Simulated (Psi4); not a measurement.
C4H5F, singlet, geometry from GFN2-xTB. Base run: CCSD(T)/cc-pVDZ in Psi4.

The Psi4 input:
```
memory 2 GB

molecule mol {
0 1
  F    -1.487464    0.670868    0.469145
  C    -0.528210    0.183788   -0.384197
  C     0.854254    0.762915   -0.238220
  C     1.400110   -0.410091    0.069947
  C     0.099990   -1.168020    0.041600
  H    -0.960660    0.212532   -1.389050
  H     1.217321    1.765228   -0.360652
  H     2.403477   -0.741253    0.262912
  H     0.019871   -1.975952   -0.683825
  H    -0.249691   -1.509923    1.013521
}

set basis cc-pvdz
set reference rhf
set freeze_core true

energy('ccsd(t)')
print_variables()
```

Each row names what was changed in the base input (with any setting that the change needs).

```tsv
change	ΔE vs base (kcal/mol)	MP2 correlation (Eh)	basis functions	core-seconds (rough)
base	0.000	-0.71488	95	100
method = dlpno-mp2	41.23	-0.71445	95	6
method = mp2	41.10	-0.71465	95	5
method = qcisd(t)	-0.332	-0.71488	95	80
method = fno-ccsd(t)	0.000	-0.71488	95	90
method = mp3	20.29	-0.71465	95	9
method = mp4	0.066	-0.71488	95	60
method = ccsd	15.01	-0.71488	95	70
```
